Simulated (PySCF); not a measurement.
Al(H)2(Cl)(MeCN) (C2H5AlClN), SMILES N#CC.[AlH2][Cl] (of its parts, which are bonded in the computed structure), neutral, multiplicity 1. Atoms are numbered in the order given.

```xyz
10

Al     1.0597    -1.0092    -0.0944
H      1.5668    -1.4586     1.3410
H      2.0883    -0.6672    -1.2540
Cl    -0.8026    -1.8861    -0.7361
C     -0.6250     3.2083     0.8517
C     -0.0617     1.9012     0.5670
N      0.3778     0.8608     0.3386
H     -1.7124     3.1843     0.6843
H     -0.1734     3.9616     0.1888
H     -0.4260     3.4804     1.8992
```
Charge 0, spin multiplicity 1.

Coordinates come from a B3LYP-D3(BJ)/def2-SVP optimisation. The structure was generated by enumeration; whether it is a known compound was not checked.

Method: PySCF 2.14.0 with TDDFT-PBE/def2-SVPD.

Vertical excitations. 

```csv
state,energy (eV),λ (nm),f,main pairs
S1,3.79,327,0.000,HOMO→LUMO 100 %
S2,3.98,311,0.037,HOMO→LUMO+1 98 %
S3,4.55,272,0.009,HOMO−1→LUMO 99 %
S4,4.58,270,0.000,HOMO−1→LUMO+1 100 %
S5,4.88,254,0.001,HOMO−2→LUMO 99 %
S6,4.96,250,0.000,HOMO→LUMO+2 100 %
S7,4.99,248,0.020,HOMO−2→LUMO+1 87 %
S8,5.22,237,0.004,HOMO−3→LUMO+1 99 %
S9,5.29,234,0.119,HOMO−3→LUMO 85 %
S10,5.71,217,0.025,HOMO−1→LUMO+2 98 %
T1,3.74,331,0,HOMO→LUMO 100 %
T2,3.76,329,0,HOMO→LUMO+1 100 %
T3,4.46,278,0,HOMO−1→LUMO 100 %
T4,4.54,273,0,HOMO−1→LUMO+1 100 %
```
Triplets are in the Tamm–Dancoff approximation, which puts them higher than full response would, so one can lie above its singlet here.
